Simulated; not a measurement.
Fm2+, configuration [Rn] 5f11 7d1 (not the ground configuration).

All-electron calculation, scalar-relativistic Kohn-Sham, BLYP, spin-polarised, spherical densities, finite nucleus; open shells are filled with parallel spins first (spin-orbit coupling, left out, can overturn this in heavy ions); Fermi nuclear charge, rms radius 5.89 fm (estimated from 0.836 A^(1/3) + 0.57 fm). Program: a radial shooting solver on a logarithmic mesh with Libxc functionals.

Energy parts (eV):
total: -944039.27
kinetic: 1153452.88
electron-nucleus: -2427337.48
Hartree: 344836.37
exchange-correlation: -14991.03

Orbitals (lengths in bohr, moments of r in powers of bohr; <r^-3> diverges for s and p1/2):
orbital	occ.	eigenvalue (eV)	<r^-3>
1s down	1	-142595.5	-
1s up	1	-142595.5	-
2s up	1	-27575.87	-
2s down	1	-27575.85	-
2p up	3	-22174.00	68340
2p down	3	-22173.98	68340
3s up	1	-7161.433	-
3s down	1	-7160.988	-
3p up	3	-5689.995	17140
3p down	3	-5689.519	17140
3d up	5	-4572.845	1751
3d down	5	-4572.466	1751
4s up	1	-1927.184	-
4s down	1	-1926.897	-
4p up	3	-1448.158	4708
4p down	3	-1447.921	4707
4d up	5	-1022.626	445.5
4d down	5	-1022.359	445.5
4f up	7	-592.3050	102.8
4f down	7	-591.8791	102.8
5s up	1	-462.0542	-
5s down	1	-460.7235	-
5p up	3	-308.4080	1216
5p down	3	-306.7275	1221
5d up	5	-162.6768	96.83
5d down	5	-160.7642	97.17
6s up	1	-84.4538	-
6s down	1	-82.8627	-
6p up	3	-48.1193	192.0
6p down	3	-47.0045	187.1
5f up	7	-30.1212	12.09
5f down	4	-28.3129	11.94
7d up	1	-7.8636	1.308

The highest occupied level is 7d up at -7.864 eV. Summed over all electrons, <r^2> = 85.72 bohr^2, which gives a Langevin (diamagnetic) susceptibility term of -67.9 x 10^-6 cm^3/mol. Spin moment in Bohr magnetons: 4. The electron density at the nucleus is 1.369e+07 e/bohr^3 (large components only). The spin density at the nucleus is -13.29 e/bohr^3 (1s -0.01, 2s -2.43, 3s -16.06, 4s 15.24, 5s -52.52, 6s 42.49).

Cost: the calculation behind this took 0.54 s (wall time) on one thread (processor not recorded).
